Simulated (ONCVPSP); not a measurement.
**tungsten: ONCV pseudisation with PBEsol, scalar-relativistic reference atom.**

The input file (ONCVPSP 4.0.1):

```
# ATOM AND REFERENCE CONFIGURATION
# atsym  z   nc   nv     iexc    psfile
  W 74.00   12    3  -116133      upf
#
#   n    l    f
    1    0    2.00
    2    0    2.00
    2    1    6.00
    3    0    2.00
    3    1    6.00
    3    2   10.00
    4    0    2.00
    4    1    6.00
    4    2   10.00
    4    3   14.00
    5    0    2.00
    5    1    6.00
    5    2    4.00
    6    0    1.50
    6    1    0.50
#
# PSEUDOPOTENTIAL AND OPTIMIZATION
# lmax
    2
#
#   l,   rc,      ep,       ncon, nbas, qcut
    0    2.45    0.00    3    6    2.80
    1    3.05    0.00    5    8    2.10
    2    2.30    0.00    4    8    5.80
#
# LOCAL POTENTIAL
# lloc, lpopt,  rc(5),   dvloc0
    4    5    2.20    0.00
#
# VANDERBILT-KLEINMAN-BYLANDER PROJECTORs
# l, nproj, debl
    0    3    3.30
    1    2    1.90
    2    2    0.90
#
# MODEL CORE CHARGE
# icmod, fcfact, rcfact
    3    2.50    1.50
#
# LOG DERIVATIVE ANALYSIS
# epsh1, epsh2, depsh
   -2.00    5.00    0.02
#
# OUTPUT GRID
# rlmax, drl
    6.00    0.01
#
# TEST CONFIGURATIONS
# ncnf
    4
# nvcnf
#   n    l    f
    3
    5    2    4.00
    6    0    2.00
    6    1    0.00
#
    3
    5    2    4.00
    6    0    1.00
    6    1    0.00
#
    3
    5    2    4.00
    6    0    0.00
    6    1    0.00
#
    3
    5    2    3.00
    6    0    0.00
    6    1    0.00
#
```

Command:

```bash
oncvpsp.x < W.dat > W.out
```

The program printed (shortened: citation, most of the input echo, consistency checks and plot data are left out):

```
[... start of the log left out ...]
    4    0    2.00    -2.0953349E+01
    4    1    6.00    -1.5586019E+01
    4    2   10.00    -8.7865317E+00
    4    3   14.00    -1.2518599E+00
    5    0    2.00    -2.9376460E+00
    5    1    6.00    -1.6189157E+00
    5    2    4.00    -1.9284082E-01
    6    0    1.50    -2.3145044E-01
    6    1    0.50    -6.4282780E-02

Reference configufation results
  iterations    32
  all-electron total energy (Ha)   -1.61376845D+04

Begin loop to  construct optimized pseudo wave functions
and semi-local pseudopoentials for all angular momenta

   Wellstate for l =  0  n =  9
     eigenvalue =   3.0685
     asymptotic potential =   3.5685
     half-point radius =  4.7600

   Wellstate for l =  0  n = 10
     eigenvalue =   6.3685
     asymptotic potential =   6.8685
     half-point radius =  4.1516

Calculating optimized projector #   1

 for l=   0

    Fraction of norm inside rc  0.286032
    Optimizing pswf for qcut=   2.80 a_B^-1,  ecut=   3.93 Ha
    Residual kinetic energy error=  2.83D-04 Ha
 ERROR pspot:  first pseudo wave function has node,          program will stop
 ERROR pspot: try changing psp parameters for this l
```

The run stopped because the optimised pseudo-wave of the first projector has a node, so the radial equation cannot be inverted for a potential.

The run took about 0.43 s on one core of a shared server CPU.
